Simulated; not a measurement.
Relaxation of H3O4Si (intended: SMILES [O][Si](O)(O)O; every atom displaced at random, sigma 0.30 A). Method: PBE0/def2-TZVP, unrestricted.

Input:
```yaml
crystal:
  periodic: [false, false, false]
  atoms:
    - { symbol: O, position_ang: [-1.3474, 0.7267, 0.9667] }
    - { symbol: Si, position_ang: [0.029, 0.1337, 0.0192] }
    - { symbol: O, position_ang: [-1.0616, -0.9916, -1.0255] }
    - { symbol: O, position_ang: [1.5076, 0.8773, -0.5785] }
    - { symbol: O, position_ang: [1.0069, -0.5647, 1.2066] }
    - { symbol: H, position_ang: [-1.0305, -0.9239, -1.8955] }
    - { symbol: H, position_ang: [0.9077, 1.8464, -0.4236] }
    - { symbol: H, position_ang: [-0.0118, -1.1038, 1.7305] }
basis:
  gaussian: { orbitals: def2-TZVP }
hamiltonian:
  xc: pbe0
magnetization:
  spin_polarized: true
  initial_magnetization: 1
relax:
  f_tol: 0.004
  max_steps: 150
  escape_saddle: false
```

Output:

```
[...]
integrals: 0.09 GiB planned
1004 factors; their error is unknown
mean field: 1.07 GiB planned
mean field -16109.87137720 eV, -592.0268534492 hartree, gradient 1.5e-5 eV, S^2 0.753623; 0 other end points of the search recorded, 0 dependent functions left out
the calculation of the forces begins
reference -16109.87140188 eV, -592.0268543561 hartree; 25, 24 occupied and 154, 155 virtual orbitals, 1004 factors
relax step  12: F+E_penalty+E_count = -16109.87137720 eV  Δ(F+E_penalty+E_count) = -5.425e-3 eV  max|allowed force component| = 1.926e-1 eV/Å  Δτ_max = 0.0749 Å  (60 SCF iters, accepted)
these checks for a lower state are left out or cut short: starts, cluster_reference, orbital_swaps, neighbouring_geometries, increment
integrals: 0.09 GiB planned
1004 factors; their error is unknown
mean field: 1.07 GiB planned
mean field evaluation 192: about -16109.8735 eV, gradient 2.2e-1 eV
mean field -16109.87356381 eV, -592.0269338055 hartree, gradient 1.2e-5 eV, S^2 0.753621; 0 other end points of the search recorded, 0 dependent functions left out
the calculation of the forces begins
reference -16109.87358855 eV, -592.0269347146 hartree; 25, 24 occupied and 154, 155 virtual orbitals, 1004 factors
relax step  13: F+E_penalty+E_count = -16109.87356381 eV  Δ(F+E_penalty+E_count) = -2.187e-3 eV  max|allowed force component| = 3.263e-1 eV/Å  Δτ_max = 0.0432 Å  (56 SCF iters, accepted)
these checks for a lower state are left out or cut short: starts, cluster_reference, orbital_swaps, neighbouring_geometries, increment
integrals: 0.09 GiB planned
1004 factors; their error is unknown
mean field: 1.07 GiB planned
mean field -16109.87360937 eV, -592.0269354797 hartree, gradient 1.5e-5 eV, S^2 0.753458; 0 other end points of the search recorded, 0 dependent functions left out
the calculation of the forces begins
reference -16109.87363413 eV, -592.0269363897 hartree; 25, 24 occupied and 154, 155 virtual orbitals, 1004 factors
relax step  14: F+E_penalty+E_count = -16109.87360937 eV  Δ(F+E_penalty+E_count) = -4.556e-5 eV  max|allowed force component| = 1.907e-1 eV/Å  Δτ_max = 0.1688 Å  (61 SCF iters, accepted)
these checks for a lower state are left out or cut short: starts, cluster_reference, orbital_swaps, neighbouring_geometries, increment
integrals: 0.09 GiB planned
1004 factors; their error is unknown
mean field: 1.07 GiB planned
mean field evaluation 224: about -16109.8585 eV, gradient 8.0e-6 eV
mean field -16109.85849272 eV, -592.0263799532 hartree, gradient 3.0e-6 eV, S^2 0.753404; 0 other end points of the search recorded, 0 dependent functions left out
the calculation of the forces begins
reference -16109.85851738 eV, -592.0263808593 hartree; 25, 24 occupied and 154, 155 virtual orbitals, 1004 factors
relax step  15: F+E_penalty+E_count = -16109.85849272 eV  Δ(F+E_penalty+E_count) = +1.512e-2 eV  max|allowed force component| = 5.614e-1 eV/Å  Δτ_max = 0.0891 Å  (61 SCF iters, rejected (line search))
these checks for a lower state are left out or cut short: starts, cluster_reference, orbital_swaps, neighbouring_geometries, increment
integrals: 0.09 GiB planned
1004 factors; their error is unknown
mean field: 1.07 GiB planned
mean field -16109.87995305 eV, -592.0271686057 hartree, gradient 6.1e-6 eV, S^2 0.753486; 0 other end points of the search recorded, 0 dependent functions left out
the calculation of the forces begins
reference -16109.87997776 eV, -592.0271695137 hartree; 25, 24 occupied and 154, 155 virtual orbitals, 1004 factors
relax step  16: F+E_penalty+E_count = -16109.87995305 eV  Δ(F+E_penalty+E_count) = -6.344e-3 eV  max|allowed force component| = 1.261e-1 eV/Å  Δτ_max = 0.0445 Å  (55 SCF iters, accepted)
these checks for a lower state are left out or cut short: starts, cluster_reference, orbital_swaps, neighbouring_geometries, increment
integrals: 0.09 GiB planned
1004 factors; their error is unknown
mean field: 1.07 GiB planned
mean field -16109.88179023 eV, -592.0272361207 hartree, gradient 1.5e-5 eV, S^2 0.753506; 0 other end points of the search recorded, 0 dependent functions left out
the calculation of the forces begins
reference -16109.88181489 eV, -592.0272370270 hartree; 25, 24 occupied and 154, 155 virtual orbitals, 1004 factors
relax step  17: F+E_penalty+E_count = -16109.88179023 eV  Δ(F+E_penalty+E_count) = -1.837e-3 eV  max|allowed force component| = 4.744e-2 eV/Å  Δτ_max = 0.0344 Å  (56 SCF iters, accepted)
these checks for a lower state are left out or cut short: starts, cluster_reference, orbital_swaps, neighbouring_geometries, increment
integrals: 0.09 GiB planned
1004 factors; their error is unknown
mean field: 1.07 GiB planned
mean field evaluation 256: about -16109.8819 eV, gradient 6.0e-5 eV
mean field -16109.88192124 eV, -592.0272409354 hartree, gradient 4.6e-6 eV, S^2 0.753512; 0 other end points of the search recorded, 0 dependent functions left out
the calculation of the forces begins
reference -16109.88194589 eV, -592.0272418412 hartree; 25, 24 occupied and 154, 155 virtual orbitals, 1004 factors
relax step  18: F+E_penalty+E_count = -16109.88192124 eV  Δ(F+E_penalty+E_count) = -1.310e-4 eV  max|allowed force component| = 1.789e-2 eV/Å  Δτ_max = 0.0140 Å  (60 SCF iters, accepted)
these checks for a lower state are left out or cut short: starts, cluster_reference, orbital_swaps, neighbouring_geometries, increment
integrals: 0.09 GiB planned
1004 factors; their error is unknown
mean field: 1.07 GiB planned
mean field -16109.88184334 eV, -592.0272380726 hartree, gradient 8.1e-6 eV, S^2 0.753517; 0 other end points of the search recorded, 0 dependent functions left out
the calculation of the forces begins
reference -16109.88186799 eV, -592.0272389784 hartree; 25, 24 occupied and 154, 155 virtual orbitals, 1004 factors
relax step  19: F+E_penalty+E_count = -16109.88184334 eV  Δ(F+E_penalty+E_count) = +7.790e-5 eV  max|allowed force component| = 4.957e-2 eV/Å  Δτ_max = 0.0135 Å  (58 SCF iters, rejected (line search))
these checks for a lower state are left out or cut short: starts, cluster_reference, orbital_swaps, neighbouring_geometries, increment
integrals: 0.09 GiB planned
1004 factors; their error is unknown
mean field: 1.07 GiB planned
mean field -16109.88196373 eV, -592.0272424970 hartree, gradient 8.7e-6 eV, S^2 0.753511; 0 other end points of the search recorded, 0 dependent functions left out
the calculation of the forces begins
reference -16109.88198838 eV, -592.0272434028 hartree; 25, 24 occupied and 154, 155 virtual orbitals, 1004 factors
relax step  20: F+E_penalty+E_count = -16109.88196373 eV  Δ(F+E_penalty+E_count) = -4.249e-5 eV  max|allowed force component| = 4.814e-3 eV/Å  Δτ_max = 0.0054 Å  (59 SCF iters, accepted)
these checks for a lower state are left out or cut short: starts, cluster_reference, orbital_swaps, neighbouring_geometries, increment
integrals: 0.09 GiB planned
1004 factors; their error is unknown
mean field: 1.07 GiB planned
mean field evaluation 288: about -16109.8820 eV, gradient 2.0e-5 eV
mean field -16109.88197029 eV, -592.0272427379 hartree, gradient 1.6e-5 eV, S^2 0.753510; 0 other end points of the search recorded, 0 dependent functions left out
the calculation of the forces begins
reference -16109.88199494 eV, -592.0272436437 hartree; 25, 24 occupied and 154, 155 virtual orbitals, 1004 factors
relax step  21: F+E_penalty+E_count = -16109.88197029 eV  Δ(F+E_penalty+E_count) = -6.556e-6 eV  max|allowed force component| = 1.729e-3 eV/Å  Δτ_max = 0.0028 Å  (49 SCF iters, accepted)
integrals: 0.09 GiB planned
1004 factors; their error is unknown
mean field: 1.07 GiB planned
mean field evaluation 320: about -16109.8820 eV, gradient 4.8e-4 eV
mean field -16109.88197029 eV, -592.0272427379 hartree, gradient 1.6e-5 eV, S^2 0.753510; 3 other end points of the search recorded, 0 dependent functions left out
the calculation of the forces begins
reference -16109.88199494 eV, -592.0272436437 hartree; 25, 24 occupied and 154, 155 virtual orbitals, 1004 factors
Total energy: -16109.88199494 eV, -592.0272436437 hartree
Atom 0 at    -1.339587     0.855972     0.983601 Å, force    -0.000399    -0.000372    -0.000255 eV/Å
Atom 1 at    -0.192602     0.094933     0.062268 Å, force    -0.000385    -0.000533     0.000277 eV/Å
Atom 2 at    -0.978650    -0.882085    -0.966371 Å, force     0.001399     0.001186    -0.000299 eV/Å
Atom 3 at     0.761350     1.050439    -0.840932 Å, force     0.000693     0.000758     0.000167 eV/Å
Atom 4 at     0.732666    -0.628626     1.193455 Å, force     0.000063     0.000942    -0.001729 eV/Å
Atom 5 at    -0.640558    -0.931024    -1.862101 Å, force    -0.000941    -0.000378     0.000391 eV/Å
Atom 6 at     1.360926     1.647608    -0.391794 Å, force    -0.000401    -0.001078    -0.000039 eV/Å
Atom 7 at     0.296356    -1.207117     1.821774 Å, force    -0.000029    -0.000524     0.001487 eV/Å
Dipole moment:     0.313729    -0.117497    -0.060782 e Å
```

Vibrations at the relaxed geometry, end of the output:

```
Total energy: -16109.88198737 eV, -592.0272433657 hartree
Atom 0 at    -1.339587     0.855972     0.983601 Å, force    -0.000414    -0.000359    -0.000219 eV/Å
Atom 1 at    -0.192602     0.094933     0.062268 Å, force    -0.000342    -0.000510     0.000167 eV/Å
Atom 2 at    -0.978650    -0.882085    -0.966371 Å, force     0.001339     0.001171    -0.000319 eV/Å
Atom 3 at     0.761350     1.050439    -0.840932 Å, force     0.000687     0.000717     0.000200 eV/Å
Atom 4 at     0.732666    -0.628626     1.193455 Å, force     0.000081     0.000951    -0.001712 eV/Å
Atom 5 at    -0.640558    -0.931024    -1.862101 Å, force    -0.000912    -0.000366     0.000408 eV/Å
Atom 6 at     1.360926     1.647608    -0.391794 Å, force    -0.000419    -0.001079    -0.000026 eV/Å
Atom 7 at     0.296356    -1.207117     1.821774 Å, force    -0.000021    -0.000525     0.001501 eV/Å
Dipole moment:     0.313730    -0.117498    -0.060785 e Å
Vibrations: 133.21 217.96 233.71 295.48 318.08 338.15 347.62 379.99 767.85 813.42 820.40 829.08 904.40 1001.05 1022.98 3917.19 3924.47 3930.89 cm⁻¹, zero-point energy 1.251988 eV
```

Outcome: the intended bonds are there; minimum. <S²> = 0.75. Bonds are judged by distance (1.2 times the sum of covalent radii, 1.32 for bridging hydrogen, 1.5 where pieces are held stiffly; atoms across a flat four-ring of two O, N, S or halogen bridges, and doubly bridged s-block atoms, are not joined).
